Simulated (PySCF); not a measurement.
Match the calculated data to a structure.

* NMR, other nuclei: isotropic shieldings of nuclei other than C and H, by class: 273 (1 O), 1368 (1 Ga) ppm [GIAO PBE0/pcSseg-1]
* UV, first state: lowest singlet excitation: 6.24 eV (199 nm, f = 0.016) [TDDFT CAM-B3LYP/def2-SVPD]
* Triplet: lowest triplet excitation (Tamm–Dancoff): 5.95 eV [TDA CAM-B3LYP/def2-SVPD]
* Rotational structure: rotational constants A, B, C: 2.123, 0.942, 0.755 GHz [PBE0-D3(BJ)/def2-SVP]
* Polarisability: 105.9 au [CAM-B3LYP/def2-SVPD]
* 13C NMR: chemical shifts (computed TMS as zero) by class: 71.3 (2 C), 25.2 (2 C), 14.6 (1 C), 6.4 (1 C) ppm [GIAO PBE0/pcSseg-1]
* UV, strongest line: among the 10 lowest singlet transitions: S4 at 7.24 eV (171 nm, f = 0.117) [TDDFT CAM-B3LYP/def2-SVPD]

The electronic properties come from PySCF, for the isolated species, density fitting. Levels stand in brackets. Isolated species at its PBE0-D3(BJ)/def2-SVP geometry (one conformer only). The calculation is non-relativistic and has no spin–orbit coupling, an omission that weighs most on gallium. Each NMR value is the plain mean over a class of atoms that symmetry, rotation or inversion makes alike.

Problem. Which candidate is it?
A. `C[CH2][GaH2-][O+]1CCCC1`
B. `C=CCc1ccoc1`
C. `Cc1cccc(O)c1`
D. `CC[C@H]1CC[O+]([GaH3-])C1`

Solution. A. It is `C[CH2][GaH2-][O+]1CCCC1`. Numbering: `[CH3:1][CH2:2][GaH2-:3][O+:4]1[CH2:5][CH2:6][CH2:7][CH2:8]1`. 6 carbons fall into 4 classes; from least to most shielded: ring sp3 carbon bound to oxygen [C5/C8] (71.3 ppm, 2 C, up to 2.7 ppm apart in this geometry), ring CH2 carbon [C6/C7] (25.2 ppm, 2 C), methyl carbon [C1] (14.6 ppm), chain CH2 carbon [C2] (6.4 ppm). The other shieldings belong to: 273 ppm, oxygen bonded to 2 C and Ga [O4]; 1368 ppm, gallium bonded to C, O and 2 H [Ga3]. The optimised geometry has point group C1 and is an asymmetric top. NMR values of atoms bound to Ga lack the spin–orbit term that these neighbours bring.

The others, at the same levels:
- `CC[C@H]1CC[O+]([GaH3-])C1` fails: it has 6 carbon classes against 4; its computed 13C shifts are 75.9 (1 C), 72.3 (1 C), 41.8 (1 C), 33.4 (1 C), 31.2 (1 C), 14.9 (1 C) ppm, rotational constant A is 1.910 GHz (against 2.123 GHz) and smallest rotational constant is 0.694 GHz (against 0.755 GHz).
- `C=CCc1ccoc1` fails: it has 7 carbons where the 13C data count 6; its computed lowest triplet excitation (Tamm–Dancoff) is 4.04 eV (against 5.95 eV), static isotropic polarisability is 83.7 au (against 105.9 au) and rotational constant A is 6.016 GHz (against 2.123 GHz).
- `Cc1cccc(O)c1` fails: it has 7 carbons where the 13C data count 6; its computed lowest singlet excitation is 5.12 eV (242 nm, f = 0.037) (against 6.24 eV), lowest triplet excitation (Tamm–Dancoff) is 3.99 eV (against 5.95 eV) and strongest line among the 10 lowest singlet transitions is S6 at 6.86 eV (181 nm, f = 0.610) (against S4 at 7.24 eV).

Each candidate is one conformer, not necessarily the lowest. The conformers computed, where there is a choice (atom-mapped SMILES and torsion angles):
- `[CH2:1]=[CH:2][CH2:3][c:4]1[cH:5][cH:6][o:7][cH:8]1`: C1–C2–C3–C4 120°, C2–C3–C4–C5 -57°
- `[CH3:1][c:2]1[cH:3][cH:4][cH:5][c:6]([OH:7])[cH:8]1`: H–O7–C6–C5 180°

The conformers of `C[CH2][GaH2-][O+]1CCCC1` and `CC[C@H]1CC[O+]([GaH3-])C1` aren't listed.

Wall-clock times: PBE0/pcSseg-1 NMR shielding (2 runs, 23 atoms), 40 to 73 s each; PBE0-D3(BJ)/def2-SVP geometry optimisation (3 runs, 16 to 23 atoms), 1.9 to 3.8 min each; TDDFT CAM-B3LYP/def2-SVPD (3 runs, 16 to 23 atoms), 3.1 to 4.3 min each. They ran on one thread of Arm Neoverse V2 (where recorded). This isn't a like-for-like benchmark. Some hosts were shared, so the times are rough.
